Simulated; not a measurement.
The numbers below are computed, except where a source is named.
Problem. All-electron atom: Mt IX in [Rn] 5f13 6d2 (not the ground configuration). Level of theory: non-relativistic Kohn-Sham, PBE, spin-polarised, spherical densities, point nucleus; open shells are filled with parallel spins first (spin-orbit coupling, left out, can overturn this in heavy ions); relativity is left out, which matters for an element this heavy (a radial shooting solver on a logarithmic mesh with Libxc functionals). Some entries of the table are withheld. Estimate them.

| orbital | occ. | eigenvalue (hartree) | <1/r> (bohr^-1) | <r> (bohr) |
|---|---|---|---|---|
| 1s down | 1 | -5254.298 | 108.4 | 0.01386 |
| 1s up | 1 | -5254.298 | 108.4 | 0.01386 |
| 2s up | 1 | -946.9305 | 25.90 | 0.05764 |
| 2s down | 1 | -946.9244 | 25.90 | 0.05764 |
| 2p up | 3 | -921.4336 | 25.95 | 0.04851 |
| 2p down | 3 | -921.4291 | 25.95 | 0.04851 |
| 3s up | 1 | -255.7849 | 10.35 | 0.1417 |
| 3s down | 1 | -255.7704 | 10.35 | 0.1417 |
| 3p up | 3 | -242.8346 | 10.33 | 0.1338 |
| 3p down | 3 | -242.8211 | 10.33 | 0.1338 |
| 3d up | 5 | -218.6255 | 10.30 | 0.1151 |
| 3d down | 5 | -218.6137 | 10.30 | 0.1151 |
| 4s up | 1 | -73.94554 | 4.851 | 0.2935 |
| 4s down | 1 | -73.93780 | 4.851 | 0.2935 |
| 4p up | 3 | -67.60949 | 4.785 | 0.2905 |
| 4p down | 3 | -67.60127 | 4.785 | 0.2905 |
| 4d up | 5 | -55.70413 | 4.659 | 0.2819 |
| 4d down | 5 | -55.69443 | 4.659 | 0.2819 |
| 4f up | 7 | -38.94709 | 4.477 | 0.2606 |
| 4f down | 7 | -38.93420 | 4.477 | 0.2606 |
| 5s up | 1 | -20.70792 | 2.380 | 0.5768 |
| 5s down | 1 | -20.66946 | 2.380 | 0.5768 |
| 5p up | 3 | -17.97101 | 2.298 | 0.5914 |
| 5p down | 3 | -17.93239 | 2.298 | 0.5913 |
| 5d up | 5 | -13.01315 | 2.122 | 0.6268 |
| 5d down | 5 | -12.97383 | 2.122 | 0.6266 |
| 5f up | 7 | -6.73276 | 1.781 | 0.7234 |
| 5f down | 6 | -6.69002 | 1.784 | 0.7223 |
| 6s up | 1 | (1) | 1.102 | 1.183 |
| 6s down | 1 | (2) | 1.105 | 1.181 |
| 6p up | 3 | -5.45778 | 1.025 | 1.263 |
| 6p down | 3 | -5.38540 | 1.028 | 1.261 |
| 6d up | 2 | -3.91903 | 0.8661 | 1.474 |
| 6d down | 0 | -3.84425 | 0.8654 | 1.477 |

Solution. 
(1) 6s up eigenvalue (hartree): -6.39086
(2) 6s down eigenvalue (hartree): -6.32192

Run time: the calculation behind this took 0.25 s (wall time) on one thread (processor not recorded).
